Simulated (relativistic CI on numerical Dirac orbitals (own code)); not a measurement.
Radial Dirac CI calculation of Md⁹⁹⁺.

Command:

```sh
python run_levels.py task.json out
```

Input:

```
atom Md  Z=101  charge=99  electrons=2
nucleus A=258  rms_radius_fm=5.8921
hamiltonian dirac-coulomb  breit=on  qed=on  c_scale=1
orbitals kli  potential=per-configuration
slater_scale 1.2
correlation none
mixing on
grid step=0.0125 r_max=1
scf mixing=0.4 start=green max_iterations=150 tolerance=2e-08 node_fill=0.5
configurations
  1s2
  1s 2s
  1s 2p
end
```

Output:

```
SCF 1: 1s2
 iter      energy (Ha)   residual   last orbital (Ha)
    1    -12054.401617   1.04e+00  -6067.49662
    2    -12054.538544   6.21e-01  -6034.83262
    3    -12054.615079   1.09e-03  -5986.03272
    4    -12054.615080   4.08e-04  -5986.08321
    5    -12054.615080   1.48e-07  -5986.11321
    6    -12054.615080   7.84e-08  -5986.11321
    7    -12054.615080   7.69e-12  -5986.11321
SCF 2: 1s 2s
 iter      energy (Ha)   residual   last orbital (Ha)
    1     -7626.358778   7.48e-01  -1583.61837
    2     -7626.434396   4.49e-01  -1572.97942
    3     -7626.468955   1.42e-03  -1557.10261
    4     -7626.469028   3.44e-04  -1557.09796
    5     -7626.469052   8.30e-07  -1557.09631
    6     -7626.469052   3.11e-08  -1557.09632
    7     -7626.469052   9.87e-11  -1557.09632
SCF 3: 1s 2p
 iter      energy (Ha)   residual   last orbital (Ha)
    1     -7450.202051   7.73e-01  -1320.09539
    2     -7450.292565   4.63e-01  -1310.37646
    3     -7450.346935   1.45e-03  -1295.88257
    4     -7450.346927   3.42e-04  -1295.87403
    5     -7450.346924   8.04e-07  -1295.87121
    6     -7450.346924   2.25e-08  -1295.87121
    7     -7450.346924   1.58e-10  -1295.87121
orbital energies (Ha): 1s -5986.1132
configuration averages (Ha): Dirac-Coulomb, Breit, QED
  1s2                         -12054.615081   16.775679   27.008748
  1s 2s                        -7626.469052    0.916236   16.285073
  1s 2p                        -7450.346924    1.065273   14.252926
levels: no., configuration, term, J, E (cm-1), weight
   1 1s2                    1S   0                0.0  1.00
   2 1s 2s                  3S   1        965265041.8  1.00
   3 1s 2p                  3P*  1        966480085.8  0.67
   4 1s 2p                  3P*  0        967818992.8  1.00
   5 1s 2s                  1S   0        968375696.5  1.00
   6 1s 2p                  3P*  2       1022769914.9  1.00
   7 1s 2p                  1P*  1       1023421043.3  0.67
lowest total energy -12010.879358 Ha
end: converged
```

Against the reference input this run has: node fill of the KLI weights 0.5, Slater scale 1.2, end of the grid at 1.0 bohr. The reference run ends at -12010.879372 Ha with Breit and QED terms.
